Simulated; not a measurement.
Neutral copernicium, 112 electrons, occupied as [Rn] 5f14 6d10 7s2 (a chosen configuration; the ground configuration is not known). All-electron calculation, scalar-relativistic Kohn-Sham, PBEsol, spin-polarised, spherical densities, finite nucleus; Fermi nuclear charge, rms radius 6.07 fm (estimated from 0.836 A^(1/3) + 0.57 fm). Program: a radial shooting solver on a logarithmic mesh with Libxc functionals.

Unscreened Slater integrals over Kohn-Sham orbitals (hartree). They are taken over the spin-up orbitals.

integral      value
F0(6d,6d)   0.51856
F2(6d,6d)   0.27069
F4(6d,6d)   0.17969
F0(6d,7s)   0.41785
G2(6d,7s)   0.14729
F0(6d,6p)   0.60621
F2(6d,6p)   0.29077
G1(6d,6p)   0.32238
G3(6d,6p)   0.20261
F0(6d,5f)   0.65896
F2(6d,5f)   0.18946
F4(6d,5f)  0.092988
G1(6d,5f)  0.061329
G3(6d,5f)  0.055824
G5(6d,5f)  0.045286
F0(7s,7s)   0.36835
F0(7s,6p)   0.45280
G1(7s,6p)  0.049168
F0(7s,5f)   0.47394
G3(7s,5f)  0.018287
F0(6p,6p)   0.77118
F2(6p,6p)   0.42229
F0(6p,5f)   0.90568
F2(6p,5f)   0.36532
G2(6p,5f)   0.17241
G4(6p,5f)   0.13839
F0(5f,5f)    1.2710
F2(5f,5f)   0.64895
F4(5f,5f)   0.43351
F6(5f,5f)   0.32257

Cost: the run behind this took 0.4 s (wall time) on one thread (processor not recorded).
